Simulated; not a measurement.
Results of a calculation; reference values are marked as such.
All-electron atom: Cm2+ in [Rn] 5f7 7p1 (not the ground configuration). Level of theory: Dirac Kohn-Sham, LDA (Slater exchange, Perdew-Wang correlation), spin-unpolarised, spherical densities, finite nucleus; open shells fill j = l - 1/2 first; Fermi nuclear charge, rms radius 5.8153 fm (a radial shooting solver on a logarithmic mesh with Libxc functionals).

Unscreened Slater integrals over Kohn-Sham orbitals (hartree). Large and small components are both included. Empty in this configuration: 7p3/2.

\begin{tabular}{lr}
integral & value \\ \hline
F0(7p1/2,7p1/2) & 0.23646 \\
F0(7p1/2,5f7/2) & 0.30007 \\
G4(7p1/2,5f7/2) & 0.015729 \\
F0(7p1/2,5f5/2) & 0.30079 \\
G2(7p1/2,5f5/2) & 0.016711 \\
F0(7p1/2,6p3/2) & 0.28983 \\
G2(7p1/2,6p3/2) & 0.022766 \\
F0(7p1/2,7p3/2) & 0.22167 \\
G2(7p1/2,7p3/2) & 0.11564 \\
F0(5f7/2,5f7/2) & 0.74014 \\
F2(5f7/2,5f7/2) & 0.36417 \\
F4(5f7/2,5f7/2) & 0.23640 \\
F6(5f7/2,5f7/2) & 0.17304 \\
F0(5f7/2,5f5/2) & 0.75036 \\
F2(5f7/2,5f5/2) & 0.36952 \\
F4(5f7/2,5f5/2) & 0.24003 \\
G2(5f7/2,5f5/2) & 0.36902 \\
G4(5f7/2,5f5/2) & 0.23977 \\
G6(5f7/2,5f5/2) & 0.17558 \\
F0(5f7/2,6p3/2) & 0.58668 \\
F2(5f7/2,6p3/2) & 0.25778 \\
G2(5f7/2,6p3/2) & 0.16954 \\
G4(5f7/2,6p3/2) & 0.12496 \\
F0(5f7/2,7p3/2) & 0.26984 \\
F2(5f7/2,7p3/2) & 0.050820 \\
G2(5f7/2,7p3/2) & 0.013923 \\
G4(5f7/2,7p3/2) & 0.012558 \\
F0(5f5/2,5f5/2) & 0.76099 \\
F2(5f5/2,5f5/2) & 0.37536 \\
F4(5f5/2,5f5/2) & 0.24406 \\
F0(5f5/2,6p3/2) & 0.59122 \\
F2(5f5/2,6p3/2) & 0.25573 \\
G2(5f5/2,6p3/2) & 0.16296 \\
G4(5f5/2,6p3/2) & 0.12091 \\
F0(5f5/2,7p3/2) & 0.27042 \\
F2(5f5/2,7p3/2) & 0.049433 \\
G2(5f5/2,7p3/2) & 0.013438 \\
G4(5f5/2,7p3/2) & 0.012116 \\
F0(6p3/2,6p3/2) & 0.51962 \\
F2(6p3/2,6p3/2) & 0.28430 \\
F0(6p3/2,7p3/2) & 0.26140 \\
F2(6p3/2,7p3/2) & 0.070083 \\
G0(6p3/2,7p3/2) & 0.012966 \\
G2(6p3/2,7p3/2) & 0.018216 \\
F0(7p3/2,7p3/2) & 0.21031 \\
F2(7p3/2,7p3/2) & 0.11693 \\
\end{tabular}

Timing: the calculation behind this took 0.2 s on one thread (processor not recorded).
